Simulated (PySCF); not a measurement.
An unknown gives this computed stick spectrum. Theory: TDDFT PBE0/def2-SVPD, vertical, gas phase, core orbitals frozen in the response (PySCF). Geometries: GFN2-xTB, one conformer each.

| state | λ (nm) | f |
| --- | --- | --- |
| S1 | 316.3 | 0.040 |
| S2 | 280.9 | 0.0059 |
| S3 | 257.2 | 0.0000 |
| S4 | 225.9 | 0.0002 |
| S5 | 208.0 | 0.0002 |
| S6 | 206.0 | 0.0024 |
| S7 | 201.2 | 0.155 |
| S8 | 192.5 | 0.0095 |

Question: Which structure fits?
A. `CCNC[SiH2]C#N`
B. `N#CC1=C[SiH2]S1`
C. `C#C[Si@H]([SiH3])C#N`

Answer: B. Its S1, at 3.92 eV, is the lowest among the candidates; the nearest of the others has S1 at 5.19 eV. S1 is HOMO→LUMO (97%). Löwdin shares by element: HOMO sulfur 55%, carbon 35% or more, silicon 5%; LUMO carbon 63%, nitrogen 16% (atoms not listed hold the other 21%). At the same level the other candidates give, for their lowest levels:
- `C#C[Si@H]([SiH3])C#N`: 209 nm (f 0.003); 201 nm (f 0.010); 200 nm (f 0.005); 190 nm (f 0.015); 182 nm (f 0.001); T1 4.88 eV; HOMO -8.57, LUMO -0.99 eV
- `CCNC[SiH2]C#N`: 239 nm (f 0.007); 229 nm (f 0.001); 206 nm (f 0.013); 199 nm (f 0.016); 191 nm (f 0.007); T1 5.07 eV; HOMO -6.70, LUMO -0.43 eV
Triplets come from the Tamm–Dancoff approximation.

Cost: 3 timed runs behind this (TDDFT PBE0/def2-SVPD; inputs of 9 to 17 atoms) took 33 s to 2.6 min of wall time each, on one thread of Arm Neoverse N1 or Intel Xeon at 2.5 GHz. The hosts were shared with other jobs, which can slow a run.
